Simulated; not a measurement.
System: neodymium atom, Nd (charge 0, quintet).

Parts of the frozen-core correlation energy in def2-SVP (unnamed code hartree). Frozen orbitals: 13; correlated occupied orbitals by spin: 5 and 1; virtual: 60 and 64.

```json
[
 {"term": "reference (HF)", "value": "-559.63479"},
 {"term": "MP2 opposite-spin", "value": "-0.01619"},
 {"term": "MP2 same-spin", "value": "-0.02699"},
 {"term": "CCSD correlation", "value": "[?]"},
 {"term": "(T)", "value": "[?]"},
 {"term": "T1 diagnostic", "value": "0.011"},
 {"term": "largest doubles amplitude", "value": "0.134"},
 {"term": "<S^2> of the reference", "value": "[?]"}
]
```

### Question
What belongs in the gaps?

### Answer

- CCSD correlation, value: -0.06241
- (T), value: -0.00284
- <S^2> of the reference, value: 6.005
